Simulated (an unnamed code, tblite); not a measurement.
Cost and result up the ladder for Ga5P4H16⁻, a cluster cut from zinc blende GaP (hydrogen-capped) (25 atoms). Charge -1, multiplicity 1. Geometry: PBE-D4/def2-SVP.

```
atom   x (Å)   y (Å)   z (Å)
 Ga1   1.222  -2.524   0.959
 Ga2   1.804   1.328   1.937
 Ga3   1.632   0.259  -1.996
 Ga4  -2.083  -1.376  -1.594
 Ga5  -1.501   2.477  -0.621
  P6   2.067  -0.388   0.292
  P7  -1.145  -2.153   0.516
  P8  -0.533   1.890   1.537
  P9  -0.759   0.593  -1.892
 H10   1.370  -2.769   2.524
 H11   1.645  -3.660  -0.069
 H12   1.898   0.761   3.420
 H13   2.602   2.642   1.533
 H14   1.934  -0.982  -2.944
 H15   2.332   1.661  -2.272
 H16  -1.688  -2.503  -2.643
 H17  -3.615  -1.038  -1.325
 H18  -0.736   3.802  -1.052
 H19  -3.080   2.494  -0.432
 H20   3.485  -0.610   0.321
 H21  -1.839  -3.355   0.873
 H22  -1.676  -1.339   1.569
 H23  -0.880   2.934   2.455
 H24  -1.347   0.873   2.132
 H25  -1.108   0.983  -3.229
```

The unnamed code on 2 threads of AMD EPYC 7R13 on a shared host and a share (18 GiB) of an NVIDIA H100 80GB HBM3; xTB runs through tblite on one thread. Times are rough, summed over both states, and most runs start from the orbitals of an earlier one. ωB97X-V/def2-TZVP serves as the yardstick here, not as an exact answer. The other state is a doublet.

The xTB rows come from tblite. Single mean-field runs in def2-TZVP are fitted with def2-universal-jkfit. HOMO above LUMO, or a gap near zero within one spin, warns that the state may not be the lowest or that an electron is smeared out.

Raw xTB energies of ions are shifted by several eV.

```tsv
level	functions	wall time	vertical IE (eV)	difference from ωB97X-V/def2-TZVP (eV)	remarks
GFN2-xTB	97	–	9.81	4.05	–
GFN1-xTB	113	–	9.45	3.70	–
PBE-D4/def2-TZVP (with forces)	484	32 s	4.92	-0.84	gap within one spin near zero (doublet)
ωB97X-V/def2-TZVP (with forces)	484	48 s	5.75	0.00	–
PBE0-D4/def2-TZVP	484	49 s	5.41	-0.34	–
```
